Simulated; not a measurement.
Initial-state core-level shifts of the fermium ion Fm3+ when its valence configuration changes from [Rn] 5f11. Calculated with a radial shooting solver on a logarithmic mesh with Libxc functionals: scalar-relativistic Kohn-Sham, BLYP, spin-polarised, spherical densities, finite nucleus; open shells are filled with parallel spins first (spin-orbit coupling, left out, can overturn this in heavy ions); Fermi nuclear charge, rms radius 5.89 fm (estimated from 0.836 A^(1/3) + 0.57 fm). Shifts are changes of the shell-averaged eigenvalues in eV (positive: less bound); the change of the density at the nucleus, which sets a Mossbauer isomer shift, is in e/bohr^3, on a base of 1.369e+07.

[
 {"valence": "5f10 6d1", "2s": "-6.094", "3d": "-6.470", "4s": "-6.423", "4p": "-6.406", "density at nucleus": "+183"},
 {"valence": "5f8 6d3", "2s": "-19.012", "3d": "-20.303", "4s": "-20.082", "4p": "-20.011", "density at nucleus": "+595"},
 {"valence": "5f10.5 7p0.5", "2s": "-4.809", "3d": "-4.970", "4s": "-4.942", "4p": "-4.934", "density at nucleus": "+96"},
 {"valence": "5f8 6d2 7s1", "2s": "-21.332", "3d": "-22.587", "4s": "-22.334", "4p": "-22.262", "density at nucleus": "+1286"},
 {"valence": "5f9 6d2", "2s": "-12.440", "3d": "-13.247", "4s": "-13.127", "4p": "-13.086", "density at nucleus": "+382"},
 {"valence": "5f8.5 6d2 7s0.5", "2s": "-16.823", "3d": "-17.849", "4s": "-17.667", "4p": "-17.612", "density at nucleus": "+816"},
 {"valence": "5f8 6d1 7s1 7p1", "2s": "-25.288", "3d": "-26.503", "4s": "-26.216", "4p": "-26.142", "density at nucleus": "+1346"},
 {"valence": "5f8.5 6d2 7p0.5", "2s": "-17.623", "3d": "-18.648", "4s": "-18.468", "4p": "-18.413", "density at nucleus": "+498"},
 {"valence": "5f10 7s1", "2s": "-8.159", "3d": "-8.502", "4s": "-8.432", "4p": "-8.414", "density at nucleus": "+787"}
]

Run times: 10 timed runs behind this took 0.26 to 0.29 s of wall time each (median 0.28 s), on one thread (processor not recorded).
